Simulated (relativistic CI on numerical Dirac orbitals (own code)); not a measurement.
**Lr79+: sensitivity of the levels to the model**

Base calculation: Dirac-Coulomb-Breit CI, orbitals from a KLI potential per configuration, model QED, unscaled Slater integrals.

Configurations in the expansion (outside the closed core [Ne]): 3s2 3p6 3d6, 3s2 3p5 3d7, 3s2 3p4 3d8, 3s 3p6 3d7, 3p6 3d8, 3s 3p5 3d8, 3s2 3p6 3d5 4s, 3s2 3p6 3d5 4p, 3s2 3p4 3d7 4s, 3s2 3p6 3d5 4d, 3s2 3p5 3d6 4s, 3s2 3p6 3d5 4f, 3s2 3p6 3d4 4s2, 3s2 3p6 3d5 5s, 3s 3p6 3d6 4s, 3s2 3p5 3d5 4s2. Levels of other configurations are missing.

The lowest level and the first level of each name with at least 55 % of one term (blank where a level has no safe partner in the second run):

| Level | Base (eV) | Shift (eV) |
| --- | --- | --- |
| 3s2 3p6 3d6 3F_4 | 0.00 | 0.00 |
| 3s2 3p6 3d6 3P_0 | 46.65 | -3.78 |
| 3s2 3p6 3d6 3H_6 | 332.88 | -0.63 |
| 3s2 3p6 3d6 3G_5 | 334.26 | -0.48 |
| 3s2 3p6 3d6 3F_3 | 375.27 | -3.97 |
| 3s2 3p6 3d6 3P_1 | 375.74 | -3.66 |
| 3s2 3p6 3d6 5D_2 | 655.88 | +1.56 |
| 3s2 3p6 3d6 5D_0 | 659.72 | +1.26 |
| 3s2 3p6 3d6 3H_5 | 667.63 | -0.35 |
| 3s2 3p6 3d6 1I_6 | 670.49 | -1.00 |
| 3s2 3p6 3d6 1S_0 | 770.65 | -9.56 |
| 3s2 3p5 3d7 3P°_0 | 849.02 | +3.91 |
| 3s2 3p5 3d7 3F°_4 | 873.69 | +1.47 |
| 3s2 3p5 3d7 5G°_5 | 1164.41 | +4.70 |
| 3s2 3p5 3d7 3I°_7 | 1190.11 | +1.36 |

At this charge energies of transitions that change n are usually good to better than 1 %, and those within a shell (Δn = 0) to a few per cent.

Question: One thing was changed in a second run, which moved the levels as shown. Which?
A. only the first 3 configurations
B. QED terms removed
C. valence Slater integrals scaled by 0.9
D. Breit term removed
E. configuration mixing switched off

Answer: C. Valence Slater integrals scaled by 0.9. Scaling acts on the splittings between terms and on the mixing, and leaves the fine structure of pure LS terms nearly alone; in jj coupling it moves the levels of one term differently.

LS names give the leading component of a level, which can be under half, so a name can repeat, a term be missing and a line seem to break the LS rules.

Timing: two timed runs behind this needed 1.7 s of wall time each, on one thread (processor not recorded).
